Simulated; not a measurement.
Reaction (substitution at a C–Se bond): `C[Se]B(F)F` + `[OH][Ga]([OH])[Cl]` → `C[O][Ga]([OH])[Cl]` + `FB(F)[SeH]`

Program: an electronic-structure code. Geometries: PBE0-D4/def2-TZVP. ΔE: electronic, gas phase. CBS: MP2 limit from def2 TZ/QZ plus the TZ coupled-cluster correction, frozen cores. DFT in def2-TZVPP. B3LYP here is the variant with VWN-RPA as its local correlation; programs differ in this. For Ga, Se outer-core shells are correlated without core-valence functions, which leaves a few kJ/mol of doubt a bond. Scalar relativity is left out up to krypton. Each species was taken in one conformer, which may not be the lowest.

```csv
level,ΔE (kcal/mol)
r2SCAN-D4,13.6
PBE0-D4,13.7
B3LYP-D4,12.6
HF/def2-TZVPP,11.3
```

Task: What does CCSD(T)/CBS give? (Estimate.)

Result: The calculation gave: +14.3 kcal/mol. The listed levels differ from it by -0.7, -0.6, -1.7, -3.0 kcal/mol.

Largest T1 diagnostic among the species: 0.013.

In def2-TZVPP, CCSD(T) changes the Hartree–Fock value by +2.5 kcal/mol (the triples alone add +0.3 kcal/mol) and MP2 changes it by +4.3 kcal/mol.

CCSD(T)/CBS has its own doubt, a few kJ/mol and more with outer-core shells, so smaller differences from it don't rank the levels.

Wall times of runs on species here (5 to 9 atoms): PBE0-D4/def2-TZVPP single point (4 runs), 1.4 to 4.4 s each; PBE0-D4/def2-TZVP vibrational analysis (3 runs), 52 s to 1.8 min each. They ran on 2 to 4 threads of AMD EPYC 7R13 or Arm Neoverse V1 (where recorded). Some hosts were shared, so the times are rough. The program was a development build.
